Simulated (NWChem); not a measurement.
|  | SMILES | formula | geometry optimised at |
|---|---|---|---|
| A | [GeH][I] | GeHI, singlet | PBE0/def2-SVP |
| B | [Ge]([I])[F] | GeIF, singlet | PBE0/def2-SVP |
| C | N1=CO[Si@]1(O)Cl | CH2ClNO2Si | B3LYP/6-31G* (spherical d) |
| D | N#CO[SiH](F)F | CHF2NOSi | PBE-D3(BJ)/def2-SVP |

Problem. Rank by lowest singlet excitation energy, lowest first, as NWChem gives it at PBE/def2-SVP, TDA; def2 core potentials past Kr. Flexible species stand in one conformer each, which need not be the lowest.

Solution. A (2.15 eV), B (2.99 eV), C (5.01 eV), D (7.00 eV)
